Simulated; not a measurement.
The numbers below are computed, except where a source is named.
Species: the vanadium ion V12+. Configuration: [Ne] 3d1 (not the ground configuration).

Code: a radial shooting solver on a logarithmic mesh with Libxc functionals. Model: Dirac Kohn-Sham, PBE, spin-unpolarised, spherical densities, finite nucleus; open shells are shared between the two j in proportion to 2j + 1; Fermi nuclear charge, rms radius 3.6002 fm.

Energy parts (hartree):
part                       energy
total                  -887.24985
kinetic                 897.46594
electron-nucleus      -1970.45577
Hartree                 221.94373
exchange-correlation    -36.20375

Orbitals (lengths in bohr, moments of r in powers of bohr; r(90%) holds 90 % of the orbital's charge):
orbital  occ.  eigenvalue (hartree)  r(90%)     <r^2>       <r^4>
1s1/2       2             -209.4661   0.119  0.005926  0.00009029
2s1/2       2             -33.60760   0.471    0.1090     0.02060
2p1/2       2             -30.24631   0.438   0.08782     0.01556
2p3/2       4             -29.97620   0.442   0.08943     0.01607
3s1/2       0             -11.82174    1.16    0.7222      0.7684
3p1/2       0             -10.82392    1.17    0.7231      0.7975
3p3/2       0             -10.77020    1.18    0.7307      0.8133
3d3/2     0.4              -9.34118    1.14    0.6446      0.6954
3d5/2     0.6              -9.33254    1.14    0.6462      0.6985

The highest occupied level is 3d5/2 at -253.95 eV. The configuration is held as typed, so some empty levels lie below it. The density falls to 0.001 e/bohr^3 at r = 1.68 bohr.

Run on one thread of a shared host, so times are rough (Arm Neoverse N1): 0.09 s of CPU time, 0.09 s wall, 13 iterations on 2189 mesh points.
